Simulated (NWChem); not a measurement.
System: CH₇AlO₃; SMILES of its parts O.[Al]([OH])([OH])[CH3]

NWChem input:

```
start job
memory heap 200 mb stack 900 mb global 1100 mb
geometry units angstroms noautosym nocenter noautoz
  Al    -0.024259     0.168265    -0.111825
  C     -0.034897     2.081854     0.298385
  H      0.209958     2.692957    -0.596334
  H      0.692638     2.355267     1.091003
  H     -1.040813     2.402048     0.641980
  O      1.449632    -0.766986    -0.266257
  H      2.327752    -0.358974    -0.292651
  O     -1.391675    -0.567960    -0.965420
  H     -1.349795    -0.869721    -1.884578
  O     -0.700708    -0.969136     1.416108
  H      0.050069    -1.603620     1.444220
  H     -1.330859    -1.361630     0.744131
end
basis spherical
  * library def2-tzvp
end
dft
  xc xcamb88 1.00 lyp 0.81 vwn_5 0.19 hfexch 1.00
  cam 0.33 cam_alpha 0.19 cam_beta 0.46
  iterations 150
  semidirect filesize 400000000
end
property
  efieldgrad
end
task dft property
```

Output (shortened):

```
             Northwest Computational Chemistry Package (NWChem) 7.3.0
             --------------------------------------------------------

                             Geometry "geometry" -> ""
                             -------------------------

 Output coordinates in angstroms (scale by  1.889725989 to convert to a.u.)

  No.       Tag          Charge          X              Y              Z
 ---- ---------------- ---------- -------------- -------------- --------------
    1 Al                  13.0000    -0.02425900     0.16826500    -0.11182500
    2 C                    6.0000    -0.03489700     2.08185400     0.29838500
    3 H                    1.0000     0.20995800     2.69295700    -0.59633400
    4 H                    1.0000     0.69263800     2.35526700     1.09100300
    5 H                    1.0000    -1.04081300     2.40204800     0.64198000
    6 O                    8.0000     1.44963200    -0.76698600    -0.26625700
    7 H                    1.0000     2.32775200    -0.35897400    -0.29265100
    8 O                    8.0000    -1.39167500    -0.56796000    -0.96542000
    9 H                    1.0000    -1.34979500    -0.86972100    -1.88457800
   10 O                    8.0000    -0.70070800    -0.96913600     1.41610800
   11 H                    1.0000     0.05006900    -1.60362000     1.44422000
   12 H                    1.0000    -1.33085900    -1.36163000     0.74413100

 Effective nuclear repulsion energy (a.u.)     245.9228584063

                              NWChem Property Module
                              ----------------------

  itol2e modified to match energy
  convergence criterion.

                                 NWChem DFT Module
                                 -----------------

 Summary of "ao basis" -> "ao basis" (spherical)
 ------------------------------------------------------------------------------
       Tag                 Description            Shells   Functions and Types
 ---------------- ------------------------------  ------  ---------------------
 Al                        def2-tzvp                13       37   5s5p2d1f
 C                         def2-tzvp                11       31   5s3p2d1f
 H                         def2-tzvp                 4        6   3s1p
 O                         def2-tzvp                11       31   5s3p2d1f

  itol2e modified to match energy
  convergence criterion.

            General Information
            -------------------
          SCF calculation type: DFT
          Wavefunction type:  closed shell.
          No. of atoms     :    12
          No. of electrons :    50
           Alpha electrons :    25
            Beta electrons :    25
          Charge           :     0
          Spin multiplicity:     1
          Use of symmetry is: off; symmetry adaption is: off
          Maximum number of iterations: 150
          AO basis - number of functions:   203
                     number of shells:    85
          Convergence on energy requested:  1.00D-07
          Convergence on density requested:  1.00D-05
          Convergence on gradient requested:  5.00D-04

              XC Information
              --------------
                     Hartree-Fock (Exact) Exchange  1.000
                   CAM-Becke88 Exchange Functional  1.000
                      VWN V Correlation Functional  0.190 local
              Lee-Yang-Parr Correlation Functional  0.810

           Range-Separation Parameters
           ---------------------------
           Alpha           :  0.19
           Beta            :  0.46
           Gamma           :  0.33
           Short-Range HF  :     F

[...]

          -----------------------
          Electric field gradient
          -----------------------

 1 a.u. = 0.324123 10**(16) esu/cm**3  ( or statvolts/cm**2 ) = 0.97174 10**(22) v/m**2

 ------------------------------------------------------------
   Atom      X         Y         Z
 ------------------------------------------------------------
    1 Al  -0.04584   0.31797  -0.21132
 ------------------------------------------------------------

 Electric field gradient in molecular frame (a.u.)
         XX             YY             ZZ             XY             XZ             YZ
 ------------------------------------------------------------------------------------------
        0.108883       0.514354      -0.623237      -0.105355       0.241277       0.388942

 Principal components (a.u.) and orientation
 of principal axis w.r.t. absolute frame                      Asymmetry parameter eta
 --------------------------------------------------------------------------------------
       -0.817444       0.636424       0.181020                       0.557108

       -0.271964      -0.061347       0.960350
       -0.289527       0.956942      -0.020863
        0.917720       0.283722       0.278015

 ------------------------------------------------------------
   Atom      X         Y         Z
 ------------------------------------------------------------
    2 C   -0.06595   3.93413   0.56387
 ------------------------------------------------------------

 Electric field gradient in molecular frame (a.u.)
         XX             YY             ZZ             XY             XZ             YZ
 ------------------------------------------------------------------------------------------
       -0.083549       0.170382      -0.086833      -0.005488      -0.000122       0.051060

 Principal components (a.u.) and orientation
 of principal axis w.r.t. absolute frame                      Asymmetry parameter eta
 --------------------------------------------------------------------------------------
        0.180258      -0.096662      -0.083596                       0.072481

       -0.020517      -0.069880       0.997344
        0.982004      -0.188729       0.006978
        0.187741       0.979540       0.072494

 ------------------------------------------------------------
   Atom      X         Y         Z
 ------------------------------------------------------------
    3 H    0.39676   5.08895  -1.12691
 ------------------------------------------------------------

 Electric field gradient in molecular frame (a.u.)
         XX             YY             ZZ             XY             XZ             YZ
 ------------------------------------------------------------------------------------------
        0.111280       0.021305      -0.132584      -0.050295       0.072675       0.184327

 Principal components (a.u.) and orientation
 of principal axis w.r.t. absolute frame                      Asymmetry parameter eta
 --------------------------------------------------------------------------------------
       -0.275568       0.144284       0.131284                       0.047175

       -0.222696      -0.115309       0.968044
       -0.541195       0.840544      -0.024379
        0.810872       0.529330       0.249591

 ------------------------------------------------------------
   Atom      X         Y         Z
 ------------------------------------------------------------
    4 H    1.30890   4.45081   2.06170
 ------------------------------------------------------------

 Electric field gradient in molecular frame (a.u.)
         XX             YY             ZZ             XY             XZ             YZ
 ------------------------------------------------------------------------------------------
       -0.044766       0.121212      -0.076446      -0.066755      -0.191448      -0.069459

 Principal components (a.u.) and orientation
 of principal axis w.r.t. absolute frame                      Asymmetry parameter eta
 --------------------------------------------------------------------------------------
       -0.276059       0.144863       0.131196                       0.049508

        0.659134      -0.266881       0.703077
        0.235620       0.961126       0.143941
        0.714161      -0.070783      -0.696394

 ------------------------------------------------------------
   Atom      X         Y         Z
 ------------------------------------------------------------
    5 H   -1.96685   4.53921   1.21317
 ------------------------------------------------------------

 Electric field gradient in molecular frame (a.u.)
         XX             YY             ZZ             XY             XZ             YZ
 ------------------------------------------------------------------------------------------
       -0.203099       0.110964       0.092135       0.106965       0.114718      -0.033884

 Principal components (a.u.) and orientation
 of principal axis w.r.t. absolute frame                      Asymmetry parameter eta
 --------------------------------------------------------------------------------------
       -0.275033       0.144073       0.130960                       0.047675

        0.908943       0.322468       0.264267
       -0.279072       0.941492      -0.188976
       -0.309744       0.098019       0.945754

 ------------------------------------------------------------
   Atom      X         Y         Z
 ------------------------------------------------------------
    6 O    2.73941  -1.44939  -0.50315
 ------------------------------------------------------------

 Electric field gradient in molecular frame (a.u.)
         XX             YY             ZZ             XY             XZ             YZ
 ------------------------------------------------------------------------------------------
       -1.222870       0.348955       0.873915      -0.567706       0.067597       0.073912

[...]
```

Level: CAM-B3LYP/def2-TZVP. Geometry: optimised at PBE-D3(BJ)/def2-SVP. Not confirmed as a minimum by frequencies. NWChem prints the field gradient with the sign opposite to the second derivative of the potential.
